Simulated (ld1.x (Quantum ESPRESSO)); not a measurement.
**Building the PAW potential for chlorine (Cl) (LDA (PZ), non-relativistic).**

The input file (ld1.x (Quantum ESPRESSO) 7.5):

```
&input
   title='Cl', zed=17., rel=0, dft='PZ', iswitch=3,
   config='[Ne] 3s2 3p5',
   nld=2, rlderiv=1.55, eminld=-4.0, emaxld=5.0, deld=0.02
 /
 &inputp
   pseudotype=3, lpaw=.true., tm=.true., lloc=-2, rcloc=0.95,
   nlcc=.true., new_core_ps=.true., rcore=0.60,
   which_augfun='BESSEL', rmatch_augfun=0.75,
   file_pseudopw='Cl.UPF', file_wfcaegen='ae.wfc', file_wfcncgen='nc.wfc', file_beta='beta', file_chi='chi', file_wfcusgen='us.wfc'
 /
4
3S  1  0   2.00   0.00  1.00  1.40  0.0
3S  1  0   0.00  -0.75  1.00  1.40  0.0
3P  2  1   5.00   0.00  0.80  1.05  0.0
3P  2  1   0.00  -0.35  0.80  1.05  0.0
 &test
   configts(1)='3s2 3p5'
 /
```

Command:

```bash
ld1.x < Cl.in > Cl.out
```

Resulting log (shortened: banner, matrices, multipoles, cross overlaps and the repeated all-electron block are left out):

```
[... start of the log left out ...]

     s(1S/1S) =  1.000000  <r> =   0.0917  <r2> =    0.0113  r(max) =   0.0603
     s(2S/2S) =  1.000000  <r> =   0.4481  <r2> =    0.2386  r(max) =   0.3649
     s(2P/2P) =  1.000000  <r> =   0.4084  <r2> =    0.2079  r(max) =   0.3025
     s(3S/3S) =  1.000000  <r> =   1.5426  <r2> =    2.7757  r(max) =   1.2895
     s(3P/3P) =  1.000000  <r> =   1.8453  <r2> =    4.1132  r(max) =   1.4252

     ------------------------ End of All-electron run ------------------------

     --------------------- Generating PAW atomic setup --------------------

      Generating local potential from pseudized AE potential:
      Matching radius rcloc =   0.9500
      Enforcing V''(0)=0 (lloc=-2)

      Local pseudo, rcloc= 0.943 Estimated cut-off energy=    33.96 Ry

      Computing core charge for nlcc:

       r > 0.60 : true rho core
      Core charge pseudized with two Bessel functions
      Integrated core pseudo-charge :   7.64
      Wfc-us  3S rcutus= 1.407  Estimated cut-off energy=    23.12 Ry
      Wfc-us  3S rcutus= 1.407  Estimated cut-off energy=    24.50 Ry
      Wfc-us  3P rcutus= 1.043  Estimated cut-off energy=    64.82 Ry
      Wfc-us  3P rcutus= 1.043  Estimated cut-off energy=    65.17 Ry

     Required augmentation: BESSEL   radius:    0.750000
     Suggested rho cutoff for augmentation:  96.01 Ry

 %%%%%%%%%%%%%%%%%%%%%%%%%%%%%%%%%%%%%%%%%%%%%%%%%%%%%%%%%%%%%%%%%%%%%%%%%%%%%%
     Error in routine new_paw_hamiltonian (1):
     negative rho
 %%%%%%%%%%%%%%%%%%%%%%%%%%%%%%%%%%%%%%%%%%%%%%%%%%%%%%%%%%%%%%%%%%%%%%%%%%%%%%

     stopping ...
```

The run stopped because the spherical valence density built from the smooth waves and the augmentation charge turned negative at some radius.

The run took about 0.08 s on one core of a shared server CPU.
